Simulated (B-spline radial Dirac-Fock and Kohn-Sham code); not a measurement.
**Characteristic X-ray lines: Cm⁵³⁺**

System: Cm⁵³⁺, [Kr] 4d7.

Calculated with a radial B-spline solver, using Dirac-Fock (average of configuration) total-energy differences with a finite nucleus, the Breit interaction including its frequency dependence, and self-energy and vacuum-polarisation corrections. A line energy is the difference of two single-hole energies; the list is a selection of electric-dipole transitions between resolved j subshells. The model has no electron correlation.

```csv
line,energy (eV),wavelength (Å)
K-N3,127473.2,0.097263
K-N2,127111.0,0.097540
K-M3,123482.8,0.10041
K-M2,122355.4,0.10133
K-L3,109265.7,0.11347
K-L2,104581.2,0.11855
L1-N3,23769.9,0.52160
L1-N2,23407.7,0.52967
L2-N1,22348.1,0.55479
L1-M3,19779.5,0.62683
L1-M2,18652.1,0.66472
L3-N1,17663.6,0.70192
L2-M1,17383.6,0.71323
L3-M5,15034.5,0.82467
L3-M1,12699.1,0.97632
M5-N3,3173.1,3.9074
```
